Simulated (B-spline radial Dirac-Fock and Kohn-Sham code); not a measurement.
X-ray lines that fill the 2s vacancy in Np

System: the free neptunium atom, configuration [Rn] 5f4 6d1 7s2.

Input of the calculation (task.json; shells as n, l, electrons):

```json
{"items": [{
  "Z": 93,
  "q": 0,
  "cfg": [[1, 0, 2], [2, 0, 2], [2, 1, 6], [3, 0, 2], [3, 1, 6], [3, 2, 10], [4, 0, 2], [4, 1, 6], [4, 2, 10], [4, 3, 14], [5, 0, 2], [5, 1, 6], [5, 2, 10], [5, 3, 4], [6, 0, 2], [6, 1, 6], [6, 2, 1], [7, 0, 2]],
  "A": 237,
  "rrms": 5.7436,
  "do": ["binding", "quiet", "decay"],
  "holes": ["K", "L1", "L2", "L3", "M1", "M2", "M3", "M4", "M5", "N1", "N2", "N3", "N4", "N5", "N6", "N7"]
}]}
```

Run with: `python xray_run.py task.json out`

The computed values come from a B-spline atomic structure program: independent-particle radiative and Coulomb Auger rates from relativistic LDA hole-state orbitals, with Dirac-Fock energies.

```tsv
line	multipole	energy (eV)	width (meV)	share (%)	tabulated share (%)
L1-L2	E1	832.3	0.300	0.0116	–
L1-L3	E1	4823.3	151	5.82	5.83
Lβ4 (L1-M2)	E1	17060.6	910	35.1	35.1
Lβ3 (L1-M3)	E1	17990.8	774	29.8	29.7
L1-M4	E2	18580.7	43.1	1.66	1.66
L1-M5	E2	18765.8	64.2	2.47	2.48
Lγ2 (L1-N2)	E1	21095.0	246	9.47	9.53
Lγ3 (L1-N3)	E1	21341.0	241	9.28	9.29
L1-N4	E2	21612.7	7.24	0.279	0.286
L1-N5	E2	21657.8	11.7	0.449	0.459
L1-O2	E1	22158.2	61.0	2.35	2.34
Lγ4 (L1-O3)	E1	22216.4	60.8	2.34	2.31
L1-O4	E2	22320.1	1.35	0.0519	–
L1-O5	E2	22328.9	2.19	0.0845	–
L1-P2	E1	22403.3	11.0	0.423	–
L1-P3	E1	22413.2	10.2	0.392	–
```

The listed lines hold 100.0 % of the radiative rate. The radiative width is 2.60 eV in the length form and 2.62 eV in the velocity form; the two differ because the transition energies are not eigenvalue differences of the potential that gave the orbitals. Tabulated shares: Scofield radiative rates as tabulated in xraylib 4.2.
